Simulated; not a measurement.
Saddle point of CH6ClOSi (charge -1), singlet ([CH₆ClOSi ([OH][SiH3][CH2][Cl])]⁻ → [CH₆OSi ([OH][CH2][SiH3]) + Cl]⁻; bonds formed: C2–O4; bonds broken: Cl1–C2, Si3–O4), PBE0-D4/def2-TZVPD structure:

Cl1  (-2.320, -1.620, 0.726)
C2  (-0.475, -0.126, 0.729)
Si3  (0.212, 0.088, -0.975)
O4  (1.004, 1.107, 0.655)
H5  (-1.148, 0.597, 1.158)
H6  (-0.040, -0.815, 1.437)
H7  (0.020, 1.437, -1.589)
H8  (1.581, -0.491, -1.187)
H9  (-0.582, -0.772, -1.940)
H10  (1.747, 0.594, 0.986)
(Å)

Energies are electronic, without zero-point energy. Barriers and step energies count from the start structure reached by relaxing down the imaginary mode; all methods use the PBE0-D4 structures, on which another method's saddle can fall below an end. Program: an electronic-structure code. Basis: def2-TZVPPD, with def2-QZVPPD for the basis limit. Cores are frozen in the correlated methods. B3LYP uses VWN-RPA correlation. Extrapolation: Hartree–Fock as exp(−7.88 √X), correlation as X^−2.97.

```csv
method,barrier (kcal/mol),step energy (kcal/mol)
SPW92,21.39,-18.20
PBE-D4,?,-18.03
BLYP-D4,?,-18.73
r2SCAN-D4,19.32,-17.06
B97M-V,?,-14.58
PBE0-D4,22.98,-18.38
B3LYP-D4,18.85,-19.03
r2SCAN0-D4,23.74,-17.56
BHLYP-D4,23.57,-19.46
CAM-B3LYP-D4,22.43,-19.04
wB97X-V,24.47,-18.02
wB97M-V,23.56,-17.43
B2PLYP,20.28,-17.64
PBE-QIDH,25.61,-17.14
RPA on PBE,21.29,-14.93
HF,24.86,-21.42
MP2,25.23,-15.28
CCSD,25.38,-16.67
CCSD(T),23.48,-16.06
```

Fill in the withheld barriers. (Judge from chemistry; the value comes from the calculation.)

By the calculation: PBE-D4 17.63; B97M-V 22.30; BLYP-D4 14.02 kcal/mol. Each is the energy of the saddle less that of the start structure, by the same method.

For comparison, the barrier by CCSD(T) at an estimated basis limit (MP2 extrapolated from triple and quadruple zeta, plus CCSD(T) − MP2 in triple zeta) is 24.25 kcal/mol.

T1 diagnostic: at most 0.018.

Labels in which every atom is bracketed show which atoms are joined, not bond orders.

For scale, one of the runs: CCSD(T)/def2-TZVPPD, 278 basis functions, launched by `dft run in.yaml --threads 8 --pin off --events-out ev --progress --plain --max-ram 19148MiB`. Hardware: 8 CPU threads of a Oxide Virtual Turin-like, shared host. Wall time 50 s; peak host memory 7.5 GiB.
